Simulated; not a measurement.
One start relaxed at several levels (unnamed code in def2-TZVP; correlated levels with the program's default frozen cores; the program runs unrestricted): H2P (charge +1), multiplicity 3.

```xyz
3

P     -0.0237     0.5286     0.0030
H     -1.1348    -0.2899    -0.0011
H      1.1584    -0.2387    -0.0020
```
Charge +1, spin multiplicity 3.

CCSD(T) started from a stationary point reached with PBE0/def2-TZVP. Bonds are judged by distance (1.2 times the sum of covalent radii, 1.32 for bridging hydrogen, 1.5 where pieces are held stiffly; atoms across a flat four-ring of two O, N, S or halogen bridges, and doubly bridged s-block atoms, are not joined).

The multiplicity alone is fixed; the levels may sit in different spatial states.

```json
[
 {"level": "PBE", "first stationary point": "minimum", "lowering from it (kcal/mol)": "0.0", "final structure": "same bonds", "point group": "C2v", "P–H bonds (Å)": "1.429", "lowest mode (cm⁻¹)": "929", "rough cost (core-s, shared machine)": "6"},
 {"level": "r2SCAN", "first stationary point": "minimum", "lowering from it (kcal/mol)": "0.0", "final structure": "same bonds", "point group": "C2v", "P–H bonds (Å)": "1.413", "lowest mode (cm⁻¹)": "962", "rough cost (core-s, shared machine)": "20"},
 {"level": "B3LYP (VWN5)", "first stationary point": "minimum", "lowering from it (kcal/mol)": "0.0", "final structure": "same bonds", "point group": "C2v", "P–H bonds (Å)": "1.417", "lowest mode (cm⁻¹)": "972", "rough cost (core-s, shared machine)": "10"},
 {"level": "PBE0", "first stationary point": "minimum", "lowering from it (kcal/mol)": "0.0", "final structure": "same bonds", "point group": "C2v", "P–H bonds (Å)": "1.416", "lowest mode (cm⁻¹)": "962", "rough cost (core-s, shared machine)": "7"},
 {"level": "CCSD(T)", "first stationary point": "minimum", "lowering from it (kcal/mol)": "0.0", "final structure": "same bonds", "point group": "C2v", "P–H bonds (Å)": "1.412", "lowest mode (cm⁻¹)": "970", "rough cost (core-s, shared machine)": "30 (from a pre-relaxed start)"}
]
```

PBE: At this level the state lies 12.8 kcal/mol above the end found at multiplicity 1.
PBE, B3LYP (VWN5), PBE0: At the end point <S²> = 2.00.
r2SCAN: At this level the state lies 8.12 kcal/mol above the end found at multiplicity 1, a state with doubts of its own.
r2SCAN: At the end point <S²> = 2.01.
B3LYP (VWN5): At this level the state lies 16.6 kcal/mol above the end found at multiplicity 1.
PBE0: At this level the state lies 11.5 kcal/mol above the end found at multiplicity 1, a state with doubts of its own.
CCSD(T): At this level the state lies 16.8 kcal/mol above the end found at multiplicity 1, a state with doubts of its own.
CCSD(T): At the end point <S²> of the reference = 2.01.
